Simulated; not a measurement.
CdMe(SeMe) (C₂H₆CdSe), relaxed as a singlet with RKS PBE-D4/def2-SVP, starting from the GFN2-xTB geometry. Force threshold 0.02 eV/Å.

In the def2 sets Cd takes a core potential; there is no spin–orbit coupling.

Start:

Cartesian coordinates in Å:
```
Cd -0.564 -0.339 -1.590
C 1.007 1.161 -1.402
H 1.873 0.683 -0.943
H 0.645 1.954 -0.745
H 1.308 1.600 -2.348
Se -1.767 -1.840 0.104
C -0.755 -0.921 1.536
H 0.316 -1.047 1.364
H -1.037 -1.388 2.474
H -1.026 0.137 1.551
```

```
step  energy (eV)  largest force component (eV/Å)  SCF passes
   1  -72063.4574                           0.781          19
   2  -72063.6160                           0.316          20
   3  -72063.7129                           0.323          20
   4  -72063.8046                           0.369          19
   5  -72063.8888                           0.177          19
   6  -72063.9367                           0.118          20
   7  -72063.9563                           0.327          19
   8  -72063.9598                           0.138          20
   9  -72063.9626                           0.084          20
  10  -72063.9638                           0.009          21
```

Force components are those of the run's own axes.

End:

```xyz
10

Cd   -0.030    0.062   -0.978
C     1.264    1.476   -1.896
H     2.320    1.211   -1.696
H     1.063    2.490   -1.497
H     1.096    1.482   -2.991
Se   -1.558   -1.603    0.068
C    -1.089   -1.304    1.974
H    -0.025   -1.531    2.170
H    -1.716   -2.009    2.553
H    -1.325   -0.273    2.293
```

By distances, no bond broke or formed. The bond that changes most is Cd1–Se6, from 2.56 to 2.49 Å (atoms count from 1).

No frequencies were taken in this run, so the end may be a saddle point.

Run time 23 s (4 threads of Intel Xeon on a shared host).
